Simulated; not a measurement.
Results of a calculation; reference values are marked as such.
Neutral tennessine, configuration [Rn] 5f14 6d10 7s2 7p5 (a chosen configuration; the ground configuration is not known). Code: a radial shooting solver on a logarithmic mesh with Libxc functionals. Model: scalar-relativistic Kohn-Sham, Wu-Cohen GGA, spin-unpolarised, spherical densities, point nucleus.

Normalised radial functions P(r) = r R(r), r in bohr:

r	6s
0.0009489	0.1910
0.001307	0.2100
0.001785	0.2237
0.002458	0.2279
0.003386	0.2153
0.004625	0.1786
0.00637	0.1078
0.008702	0.0029
0.01198	-0.1320
0.0165	-0.2594
0.02255	-0.3117
0.03105	-0.2119
0.04242	0.0571
0.05841	0.3654
0.08044	0.3820
0.1099	-0.0652
0.1513	-0.5620
0.2084	-0.2754
0.2847	0.5959
0.3921	0.6548
0.5357	-0.5009
0.7377	-1.3634
1.016	-1.0265
1.388	-0.3736
1.911	-0.0626
2.632	-0.0043
3.596	-0.0001
4.952	0.0000
6.765	0.0000
9.316	0.0000

6s: eigenvalue -210.14 eV, 5 radial nodes at r = 0.00877, 0.0401, 0.106, 0.231, 0.476 bohr, <r> = 0.815 bohr, 90 % of the charge inside 1.14 bohr.

Run time: the run behind this took 0.3 s on one thread of Arm Neoverse N1. The host was shared with other jobs.
